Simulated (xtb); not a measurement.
F$_{3}$In, charge -1, doublet, at a GFN2-xTB geometry (such geometries of metal compounds can be far from the true shape) (a state made from the parent by changing its charge; the spin is typed, not shown lowest).

Here is a job for xtb.
```
$ xtb coord --gfn 2 --chrg -1 --uhf 1 --json

# file coord
$coord
     -0.0000000000       0.0000000000      -0.0000000000  in
     -3.6850315732      -2.2413442332       0.0659773877  f
      0.0333317831       4.0526684177      -1.4772279189  f
      3.6516997901      -1.8113241845       1.4112505312  f
$end
```

**Question.** What does this run give for the total energy, partial charges in atom order?

**Answer.** 
The total energy is -15.818165 Ha and the partial charges in atom order is In1 0.33, F2 -0.44, F3 -0.44, F4 -0.44.
